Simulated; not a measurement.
Starting geometry of a relaxation: C3H5Ga (intended: SMILES C#C[CH2][GaH2]), all coordinates scaled by 1.40.

```xyz
9

C     -3.0708     0.1033    -0.3816
C     -1.5131    -0.4148     0.0090
C      0.3810    -1.0393     0.4867
Ga     2.2945     0.8432    -0.0301
H     -4.4611     0.5801    -0.7132
H      0.4270    -1.3250     2.0289
H      0.6166    -2.3571    -0.2880
H      3.8947     0.5858    -1.1807
H      1.4312     3.0238     0.0689
```
Charge 0, spin multiplicity 1.

Calculation: PBE0/def2-TZVP, restricted.

After 34 energy evaluations the energy has fallen by 402.4 kcal/mol and it rearranges. Against the start: Newly counted as bonds: C1–H5 (1.51 → 1.07 Å), C2–C3 (2.05 → 1.42 Å), C2–Ga4 (4.01 → 2.22 Å), C3–Ga4 (2.73 → 2.05 Å), C3–H6 (1.57 → 1.09 Å), C3–H7 (1.55 → 1.09 Å), Ga4–H8 (1.99 → 1.56 Å), Ga4–H9 (2.35 → 1.56 Å). The end point (Cs): minimum.

Final geometry:
```xyz
9

C     -1.5668     0.2947    -0.5447
C     -0.8615    -0.4682     0.0982
C      0.3226    -0.9839     0.6946
Ga     0.9782     0.7271    -0.2348
H     -2.3760     0.7826    -1.0377
H      0.3333    -0.9700     1.7811
H      0.6783    -1.9207     0.2742
H      1.5137     0.5313    -1.6850
H      0.9783     2.0071     0.6540
```

Another start of this set ends 10.9 kcal/mol lower at this level (bonds 1 C–C, 2 C–Ga, 4 C–H, 1 Ga–H; C1). The multiplicity was held at 1; other spin states were not compared, and one may lie lower. Bonds are judged by distance (1.2 times the sum of covalent radii, 1.32 for bridging hydrogen, 1.5 where pieces are held stiffly; atoms across a flat four-ring of two O, N, S or halogen bridges, and doubly bridged s-block atoms, are not joined).
